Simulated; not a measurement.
Polarisabilities and homonuclear dispersion coefficients (atomic units). Level of theory: non-relativistic Kohn-Sham, LB94 model potential, spin-polarised, spherical densities, point nucleus; open shells are filled with parallel spins first (spin-orbit coupling, left out, can overturn this in heavy ions) (a radial shooting solver on a logarithmic mesh with Libxc functionals). Response by self-consistent Sternheimer equations with the Hartree and adiabatic LDA kernel. For heavy and open-shell atoms this level of theory can miss by tens of per cent. "Uncoupled" leaves out the induced potential. Quadrupole and octupole values are given only where no p, d or f shell is open. The Sternheimer factor gamma scales a distant field gradient at the nucleus by 1 - gamma.

| species | configuration | alpha1 (bohr^3) | alpha1, uncoupled | alpha2 (bohr^5) | alpha3 (bohr^7) | C6 | C8 | Sternheimer gamma | recommended alpha1 |
|---|---|---|---|---|---|---|---|---|---|
| Sb+ | [Kr] 4d10 5s2 5p2 | 24.28 | 40.59 | - | - | 195.5 | - | - | - |
| Tc+ | [Kr] 4d5 5s1 | 31.46 | 50.17 | - | - | 219.4 | - | - | - |
| Sr+ | [Kr] 5s1 | 73.48 | 94.67 | - | - | 577.8 | - | - | - |
| Ni3+ | [Ar] 3d7 | 1.625 | 2.006 | - | - | 3.858 | - | - | - |
| Se | [Ar] 3d10 4s2 4p4 | 24.92 | 37.47 | - | - | 202.8 | - | - | 28.9 +/- 1 |
| Ne2+ | [He] 2s2 2p4 | 0.8579 | 1.073 | - | - | 1.076 | - | - | - |
| In | [Kr] 4d10 5s2 5p1 | 53.69 | 84.05 | - | - | 509.8 | - | - | 65 +/- 4 |
| B+ | [He] 2s2 | 10.93 | 21.33 | 29.61 | 178.4 | 28.86 | 540.6 | 0.584 | - |
| Rh3+ | [Kr] 4d6 | 4.577 | 6.719 | - | - | 21.06 | - | - | - |

Recommended values: Schwerdtfeger and Nagle, table of static dipole polarisabilities (2023 update), measured or computed.

Beside tabulated values, note that relativity, absent from the non-relativistic runs, is large for the heavy elements.

Time and hardware: 9 timed runs behind this needed 0.14 to 3.6 s of wall time each (median 0.88 s), on one thread (processor not recorded).
